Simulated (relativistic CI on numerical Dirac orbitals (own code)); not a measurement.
**Level scheme of Es⁸¹⁺**

These numbers are calculated, not measured: Dirac-Coulomb-Breit CI, orbitals from a KLI potential per configuration, model QED, unscaled Slater integrals (own radial code, finite nucleus).

CI space (outside the closed core [Ne]): 3s²3p⁶, 3s²3p⁵3d, 3s3p⁶3d, 3s²3p⁵4s, 3s²3p⁵4p, 3s²3p⁵4d, 3s²3p⁵4f, 3s3p⁶4s, 3s3p⁶4p, 3p⁶3d4p, 3s3p⁶4d, 3s3p⁶4f, 3s²3p⁵5s, 3s²3p⁵5p, 3s²3p⁵5d, 3s²3p⁵5f, 3s²3p⁵5g, 3s3p⁶5s, 3s²3p⁵6s, 3s²3p⁵6p, 3s3p⁶5p, 3s²3p⁵6d, 3p⁶3d², 3p⁵3d³, 3p⁵3d²4s, 3p⁵3d²4p, 3p⁵3d²4d, 3p⁵3d²4f, 3p⁶3d4s, 3p⁵3d4s², 3p⁵3d4s4p, 3p⁵3d4s4d, 3p⁵3d4s4f. Double excitations out of closed p, d and f shells are left out; levels of such configurations are missing from the list, as are those of other unlisted configurations, and high levels can miss mixing partners. These lack a partner that the ground configuration has and come out too high: 3s²3p⁵5s, 3s²3p⁵5p, 3s²3p⁵5d, 3s²3p⁵5f, 3s²3p⁵5g.

| No. | Configuration | Term | J | E (eV) | % | Landé g | Lifetime (s) | jj configuration (%) |
| --- | --- | --- | --- | --- | --- | --- | --- | --- |
| 1 | 3s²3p⁶ | ¹S | 0 | 0.00 | 100 |  |  | closed (100) |
| 2 | 3s²3p⁵3d | ³P° | 0 | 348.93 | 100 |  |  | 3p3/2^3 3d3/2 (100) |
| 3 | 3s²3p⁵3d | ³P° | 1 | 367.28 | 60 | 1.094 | 3.38e-11 | 3p3/2^3 3d3/2 (99) |
| 4 | 3s²3p⁵3d | ³F° | 3 | 369.21 | 54 | 1.042 | 1.48e-01 | 3p3/2^3 3d3/2 (100) |
| 5 | 3s²3p⁵3d | ³D° | 2 | 376.31 | 53 | 1.044 | 1.97e-04 | 3p3/2^3 3d3/2 (100) |
| 6 | 3s²3p⁵3d | ³F° | 4 | 659.75 | 100 | 1.226 | 7.29e-09 | 3p3/2^3 3d5/2 (100) |
| 7 | 3s²3p⁵3d | ¹D° | 2 | 668.71 | 47 | 1.187 | 6.55e-09 | 3p3/2^3 3d5/2 (100) |
| 8 | 3s²3p⁵3d | ³D° | 3 | 684.47 | 71 | 1.213 | 6.15e-09 | 3p3/2^3 3d5/2 (100) |
| 9 | 3s²3p⁵3d | ¹P° | 1 | 727.27 | 59 | 1.023 | 2.41e-13 | 3p3/2^3 3d5/2 (99) |
| 10 | 3s²3p⁵3d | ³F° | 2 | 1843.43 | 74 | 0.739 | 3.30e-11 | 3p1/2 3p3/2^4 3d3/2 (100) |
| 11 | 3s²3p⁵3d | ³D° | 1 | 1898.99 | 48 | 0.813 | 2.29e-14 | 3p1/2 3p3/2^4 3d3/2 (100) |
| 12 | 3s²3p⁵3d | ³P° | 2 | 2148.01 | 47 | 1.264 | 3.25e-11 | 3p1/2 3p3/2^4 3d5/2 (100) |
| 13 | 3s²3p⁵3d | ³F° | 3 | 2154.98 | 44 | 1.086 | 3.23e-11 | 3p1/2 3p3/2^4 3d5/2 (100) |
| 14 | 3s3p⁶3d | ³D | 1 | 2200.09 | 100 | 0.476 | 1.43e-14 | 3s 3d3/2 (100) |
| 15 | 3s3p⁶3d | ³D | 2 | 2211.17 | 65 | 1.080 | 1.41e-14 | 3s 3d3/2 (100) |
| 16 | 3s3p⁶3d | ³D | 3 | 2500.71 | 100 | 1.308 | 1.42e-14 | 3s 3d5/2 (100) |
| 17 | 3s3p⁶3d | ¹D | 2 | 2522.22 | 65 | 1.037 | 1.43e-14 | 3s 3d5/2 (100) |
| 18 | 3p⁶3d² | ³F | 2 | 4424.13 | 70 | 0.763 |  | 3d3/2^2 (100) |
| 19 | 3p⁶3d² | ³P | 0 | 4462.26 | 64 |  |  | 3d3/2^2 (100) |
| 20 | 3s²3p⁵4s | ³P° | 2 | 4555.85 | 100 | 1.477 | 2.17e-12 | 3p3/2^3 4s (100) |
| 21 | 3s²3p⁵4s | ¹P° | 1 | 4561.91 | 66 | 1.140 | 6.88e-15 | 3p3/2^3 4s (100) |
| 22 | 3s²3p⁵4p | ³P | 1 | 4691.59 | 50 | 1.482 | 1.24e-14 | 3p3/2^3 4p1/2 (100) |
| 23 | 3s²3p⁵4p | ³D | 2 | 4693.49 | 50 | 1.142 | 1.24e-14 | 3p3/2^3 4p1/2 (100) |
| 24 | 3p⁶3d² | ³F | 3 | 4719.20 | 100 | 1.059 |  | 3d3/2 3d5/2 (100) |
| 25 | 3p⁶3d² | ³P | 2 | 4735.15 | 50 | 1.148 |  | 3d3/2 3d5/2 (100) |
| 26 | 3p⁶3d² | ¹G | 4 | 4739.24 | 77 | 1.034 |  | 3d3/2 3d5/2 (100) |
| 27 | 3p⁶3d² | ³P | 1 | 4744.05 | 100 | 1.479 |  | 3d3/2 3d5/2 (100) |
| 28 | 3p⁵3d³ | ³D° | 2 | 4779.07 | 28 | 1.056 |  | 3p3/2^3 3d3/2^3 (99) |
| 29 | 3p⁵3d³ | ³P° | 1 | 4790.00 | 24 | 1.025 |  | 3p3/2^3 3d3/2^3 (99) |
| 30 | 3p⁵3d³ | ³F° | 3 | 4793.22 | 26 | 1.040 |  | 3p3/2^3 3d3/2^3 (100) |

Energies count from the lowest computed level; ° marks odd parity; lifetimes are radiative, by E1, M1, E2, M2, E3 decay to levels of this space only; some are left blank where a channel outside the calculation adds to the decay or the decay crosses a small, uncertain gap. Filled j subshells are mostly left out of the jj labels.

The mean weight of the leading LS term, summed over parents, in these 30 levels is 66 %, and that of the leading jj configuration (from the same eigenvectors) 100 %, so jj coupling describes them better and the LS labels are nominal.

At this charge energies of transitions that change n are usually good to better than 1 %, and those within a shell (Δn = 0) to a few per cent.

LS names give the leading component of a level, which can be under half, so a name can repeat, a term be missing and a line seem to break the LS rules.

The calculation behind this took 3.5 s of wall time on one thread of Arm Neoverse V2. The host was shared, so the time is rough.
